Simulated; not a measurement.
Reactions of `CC=CC=O`.

Isolated molecules relaxed with PBE0-D4/def2-TZVP; ΔE leaves out vibrations. CCSD(T)/CBS adds triple-zeta CCSD(T) − MP2 to the extrapolated MP2 energy (def2 sets, frozen cores). This one scheme is used for every species. Double bonds are as drawn, so ΔE can hold a change between cis and trans. Functionals use def2-TZVPP. One conformer a species, not always the lowest.

| reaction | ωB97X-V (kcal/mol) | PBE-D4 (kcal/mol) | CCSD(T)/CBS(def2) (kcal/mol) |
| --- | --- | --- | --- |
| `C/C=C\C=O` + `c1ccoc1` → `O=Cc1ccco1` + `C=CC` | -1.9 | -3.0 | -1.6 |
| `C/C=C\C=O` → `C1=CCOC1` | 3.7 | 7.5 | 5.5 |
| `C/C=C\C=O` → `C#CCOC` | 39.8 | 43.1 | 38.1 |
| `C/C=C\C=O` + H₂O → `O=C/C=C\O` + CH₄ | -8.1 | -11.4 | -3.8 |
| `C/C=C\C=O` + H₂S → `C/C=C/S` + `C=O` | 11.8 | 11.8 | 11.5 |

Largest T1 diagnostic: 0.018, for `O=C/C=C\O`.

Wall-clock times of runs on species here: PBE0-D4/def2-TZVP vibrational analysis (11 runs), 0.8 s to 4.6 min each. They ran on 2 to 4 threads of various AMD EPYC and Arm Neoverse processors (where recorded). Some shared hosts; development build.
